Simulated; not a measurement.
Results of a calculation; reference values are marked as such.
Neutral gold, configuration [Xe] 4f14 5d10 5f1 (not the ground configuration).

Code: a radial shooting solver on a logarithmic mesh with Libxc functionals. Model: Dirac Kohn-Sham, PBE, spin-unpolarised, spherical densities, point nucleus; open shells are shared between the two j in proportion to 2j + 1.

Energy parts (eV):
| part | energy |
|---|---|
| total | -518316.59 |
| kinetic | 595712.25 |
| electron-nucleus | -1305300.21 |
| Hartree | 201212.45 |
| exchange-correlation | -9941.08 |

Orbitals (lengths in bohr, moments of r in powers of bohr; r(90%) holds 90 % of the orbital's charge):
| orbital | occ. | eigenvalue (eV) | <1/r> | <r^4> | r(90%) | <r^2> |
|---|---|---|---|---|---|---|
| 1s1/2 | 2 | -80663.30 | 95.84 | 4.244e-07 | 0.0308 | 0.0003930 |
| 2s1/2 | 2 | -14225.82 | 23.55 | 0.00006183 | 0.110 | 0.005935 |
| 2p1/2 | 2 | -13639.71 | 23.49 | 0.00003677 | 0.0967 | 0.004202 |
| 2p3/2 | 4 | -11803.79 | 19.14 | 0.00005699 | 0.108 | 0.005390 |
| 3s1/2 | 2 | -3362.404 | 8.640 | 0.002249 | 0.270 | 0.03855 |
| 3p1/2 | 2 | -3099.388 | 8.550 | 0.001963 | 0.261 | 0.03516 |
| 3p3/2 | 4 | -2694.247 | 7.416 | 0.002711 | 0.283 | 0.04159 |
| 3d3/2 | 4 | -2258.566 | 7.314 | 0.001799 | 0.256 | 0.03190 |
| 3d5/2 | 6 | -2171.514 | 7.055 | 0.001982 | 0.263 | 0.03365 |
| 4s1/2 | 2 | -735.0559 | 3.655 | 0.05059 | 0.584 | 0.1870 |
| 4p1/2 | 2 | -622.9495 | 3.544 | 0.05406 | 0.595 | 0.1909 |
| 4p3/2 | 4 | -525.7991 | 3.151 | 0.07402 | 0.643 | 0.2236 |
| 4d3/2 | 4 | -342.6539 | 2.947 | 0.08868 | 0.675 | 0.2362 |
| 4d5/2 | 6 | -324.5653 | 2.857 | 0.09757 | 0.691 | 0.2479 |
| 5s1/2 | 2 | -114.8919 | 1.477 | 1.365 | 1.33 | 0.9677 |
| 4f5/2 | 6 | -89.7546 | 2.480 | 0.1825 | 0.796 | 0.2975 |
| 4f7/2 | 8 | -85.9439 | 2.445 | 0.1937 | 0.807 | 0.3061 |
| 5p1/2 | 2 | -78.6305 | 1.348 | 1.972 | 1.46 | 1.142 |
| 5p3/2 | 4 | -62.1906 | 1.202 | 2.916 | 1.61 | 1.381 |
| 5d3/2 | 4 | -14.5858 | 0.8624 | 15.08 | 2.40 | 2.806 |
| 5d5/2 | 6 | -13.0185 | 0.8240 | 18.46 | 2.52 | 3.080 |
| 5f5/2 | 0.428571 | -0.4354 | 0.06306 | 145600 | 24.0 | 328.8 |
| 5f7/2 | 0.571429 | -0.4354 | 0.06306 | 145600 | 24.0 | 328.8 |

The highest occupied level is 5f7/2 at -0.435 eV. The density falls to 0.001 e/bohr^3 at r = 3.79 bohr. Summed over all electrons, <r^2> = 377.3 bohr^2, which gives a Langevin (diamagnetic) susceptibility term of -299 x 10^-6 cm^3/mol.

The run behind this needed 0.32 s of wall time on one thread (processor not recorded).
